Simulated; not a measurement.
Program: an electronic-structure code.

The input (input.yaml):

```yaml
crystal:
  lattice:
    - [0.0, 5.43, 5.43]
    - [5.43, 0.0, 5.43]
    - [5.43, 5.43, 0.0]
  atoms:
    - { symbol: Si, position: [0.00073158, -0.00312287, 0.00129905] }
    - { symbol: Si, position: [0.12301138, 0.12674358, 0.12366664] }
    - { symbol: Si, position: [-0.00861841, 0.00292607, 0.50296084] }
    - { symbol: Si, position: [0.12302107, 0.12675387, 0.62678403] }
    - { symbol: Si, position: [0.0007308, 0.50125763, 0.00128925] }
    - { symbol: Si, position: [0.12467428, 0.62515066, 0.1251789] }
    - { symbol: Si, position: [0.00073199, 0.5012689, 0.49690537] }
    - { symbol: Si, position: [0.12301304, 0.62363201, 0.62677514] }
    - { symbol: Si, position: [0.5023161, 0.00287405, -0.0078927] }
    - { symbol: Si, position: [0.6262222, 0.12673482, 0.12363862] }
    - { symbol: Si, position: [0.50231979, 0.00290224, 0.50293423] }
    - { symbol: Si, position: [0.62452096, 0.12522166, 0.62526339] }
    - { symbol: Si, position: [0.49639893, 0.5012456, 0.00127621] }
    - { symbol: Si, position: [0.62622174, 0.62358661, 0.12362264] }
    - { symbol: Si, position: [0.5023174, 0.49206644, 0.50290977] }
    - { symbol: Si, position: [0.62622259, 0.62360507, 0.62676541] }
    - { symbol: Li, position: [0.37450286, 0.87523054, 0.37527472] }
magnetization:
  spin_polarized: true
basis:
  ecutwfc: 420.0
kpoints:
  mp_grid: { grid: [2, 2, 2] }
hamiltonian:
  xc: pbe
  dispersion: d3bj
  pseudopotentials: { kind: paw, paw: { folder: soft_1 } }
scf:
  occupations: { method: gaussian, width: 0.05 }
  lower_state_search: "off"
  max_iter: 59
neb:
  images: 2
  f_tol: 0.05
  max_iterations: 8
  order_check: false
  climbing: false
  final_atoms:
    - { symbol: Si, position: [0.00073158, -0.00312287, 0.00129905] }
    - { symbol: Si, position: [0.12301138, 0.12674358, 0.12366664] }
    - { symbol: Si, position: [-0.00861841, 0.00292607, 0.50296084] }
    - { symbol: Si, position: [0.12302107, 0.12675387, 0.62678403] }
    - { symbol: Si, position: [0.0007308, 0.50125763, 0.00128925] }
    - { symbol: Si, position: [0.12467428, 0.62515066, 0.1251789] }
    - { symbol: Si, position: [0.00073199, 0.5012689, 0.49690537] }
    - { symbol: Si, position: [0.12301304, 0.62363201, 0.62677514] }
    - { symbol: Si, position: [0.5023161, 0.00287405, -0.0078927] }
    - { symbol: Si, position: [0.6262222, 0.12673482, 0.12363862] }
    - { symbol: Si, position: [0.50231979, 0.00290224, 0.50293423] }
    - { symbol: Si, position: [0.62452096, 0.12522166, 0.62526339] }
    - { symbol: Si, position: [0.49639893, 0.5012456, 0.00127621] }
    - { symbol: Si, position: [0.62622174, 0.62358661, 0.12362264] }
    - { symbol: Si, position: [0.5023174, 0.49206644, 0.50290977] }
    - { symbol: Si, position: [0.62622259, 0.62360507, 0.62676541] }
    - { symbol: Li, position: [0.37450286, 0.87523054, 0.37527472] }
```

Run as:

```bash
$ dft run input.yaml --threads 2 --pin off --max-ram 5120MiB --backend cpu --events-out ev --progress --plain --runs-dir out
```

Task: What does the program answer?

Result: The program refused the input.

```
Error: invalid value for `neb.final_atoms`: is identical to crystal.atoms — the two endpoints must differ for a path to exist
```

The PBE-D3(BJ) path search behind this (17 atoms in its input) lasted 0.03 s of wall time on 2 threads of Arm Neoverse V1. The host was shared, so the time is rough. The program was a development build.
